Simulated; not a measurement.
`[SiH3]C[CH2][GeH3]` + `BO` → `BO[CH2][GeH3]` + `C[SiH3]`  (substitution at a C–C bond)

Computed with an electronic-structure code on PBE0-D4/def2-TZVP structures; ΔE is electronic, products minus reactants. CCSD(T)/CBS is the MP2 limit (def2-TZVPP, def2-QZVPP) plus CCSD(T) − MP2 in def2-TZVPP, frozen cores. This one scheme is used for every species. DFT in def2-TZVPP. B3LYP here is the variant with VWN-RPA as its local correlation; programs differ in this. For Ge outer-core shells are correlated without core-valence functions, which leaves a few kJ/mol of doubt a bond. Scalar relativity is left out up to krypton. One conformer a species, not always the lowest.

| level | ΔE (kcal/mol) | difference from CCSD(T)/CBS |
| --- | --- | --- |
| PBE-D4 | 9.9 | -1.7 |
| PBE0-D4 | 10.9 | -0.7 |
| ωB97X-V | 9.8 | -1.8 |
| r2SCAN | 9.5 | -2.1 |
| B3LYP | 8.0 | -3.6 |
| MP2/def2-QZVPP | 13.0 | 1.4 |
| SCS-MP2/def2-QZVPP | 11.7 | 0.1 |
| HF/CBS(def2) | 8.5 | -3.1 |
| MP2/CBS(def2) | 13.3 | 1.7 |
| CCSD/CBS(def2) | 11.5 | -0.1 |
| CCSD(T)/CBS | 11.6 | 0 |

Largest T1 diagnostic among the species: 0.014.

In def2-TZVPP, CCSD(T) changes the Hartree–Fock value by +2.4 kcal/mol (the triples alone add +0.1 kcal/mol) and MP2 changes it by +4.1 kcal/mol. From PBE to PBE0 (25 % exact exchange), in def2-TZVPP and without D4, ΔE moves by +1.0 kcal/mol. The D4 term adds +1.2 kcal/mol with B3LYP and +0.7 kcal/mol with PBE0; it sums over pairs of atoms, weighted by their polarisabilities, and B3LYP, whose exchange is more repulsive, gets the larger term.

CCSD(T)/CBS has its own doubt, a few kJ/mol and more with outer-core shells, so smaller differences from it don't rank the levels.

Wall-clock times of runs on species here (5 to 14 atoms): PBE-D4/def2-TZVPP single point (4 runs), 0.75 to 3.2 s each on 2 to 4 threads, plus one NVIDIA H100 GPU for one of the runs; CCSD(T)/def2-QZVPP single point, 37 s on 2 threads. They ran on various AMD EPYC and Arm Neoverse processors (where recorded). Some hosts and some GPUs were shared, so the times are rough. The program was a development build.
